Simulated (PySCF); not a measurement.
Al2(mu-F)2(Me)4 (C₄H₁₂Al₂F₂), SMILES [CH3][Al]([CH3])[F].[CH3][Al]([CH3])[F] (of the two monomers; the molecule is their bridged dimer), neutral, multiplicity 1.

The structure is a stationary point at PBE0-D3(BJ)/def2-SVP. The isomer is the one that the SMILES or the coordinates give; other isomers of the formula were not compared.

Calculation: C-PCM-ωB97X/def2-SVP run with PySCF.

The values are the electrostatic part of the solvation free energy, E(continuum) − E(gas) at the gas-phase geometry, in a cavity of scaled van der Waals radii (PySCF's table); cavitation and dispersion terms are not included. A continuum can't describe solvent molecules that bind to the metal. In vacuum the orbital gap is 12.84 eV. The dipole moment in vacuum is 0.00 D.

Computed values in water (ε = 78.36), 1-octanol (ε = 9.86), tetrahydrofuran (ε = 7.43):
| solvent | ε | ΔG(elec) (kcal/mol) | dipole (D) | gap (eV) |
|---|---|---|---|---|
| water | 78.36 | -3.1 | 0.00 | 12.89 |
| 1-octanol | 9.86 | -2.8 | 0.00 | 12.88 |
| tetrahydrofuran | 7.43 | -2.7 | 0.00 | 12.88 |
